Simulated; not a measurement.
Values are calculated unless marked as measured or tabulated.
Kinetic energies: the exact non-interacting value of the Kohn-Sham orbitals and orbital-free approximations, as 100 (|E| - |E exact|)/|E exact|, negative where the magnitude is too small. Species: Au [Xe] 4f14 5d10 6s1; Pd [Kr] 4d10; Kr [Kr]. Code: a radial shooting solver on a logarithmic mesh with Libxc functionals. Model: non-relativistic Kohn-Sham, PBE, spin-polarised, spherical densities, point nucleus. Every spin shell is full or empty, so the densities are truly spherical. Functionals are evaluated on that one density, not self-consistently.

| functional | Au | Pd | Kr |
|---|---|---|---|
| exact (hartree) | 17864.8 | 4937.64 | 2751.84 |
| Thomas-Fermi | -4.65 | -5.43 | -5.87 |
| von Weizsacker | -64.44 | -57.29 | -53.66 |
| TF + vW | +30.91 | +37.28 | +40.47 |
| TF + vW/5 | +2.47 | +3.12 | +3.40 |
| LC94 | +0.01 | +0.07 | +0.04 |
| revAPBEK | +0.17 | +0.32 | +0.33 |
| Perdew 92 | -0.69 | -0.67 | -0.71 |
| Thakkar | -0.79 | -0.54 | -0.48 |
| Pearson | -0.85 | -0.94 | -1.06 |
| LKT | +15.98 | +19.81 | +21.78 |
| PG1 | +12.45 | +15.58 | +17.20 |
| DePristo-Kress | -0.21 | -0.08 | -0.07 |
| Ernzerhof | -0.48 | -0.39 | -0.38 |

Timing: 3 timed runs behind this needed 0.19 to 0.3 s of wall time each, on one thread (processor not recorded).
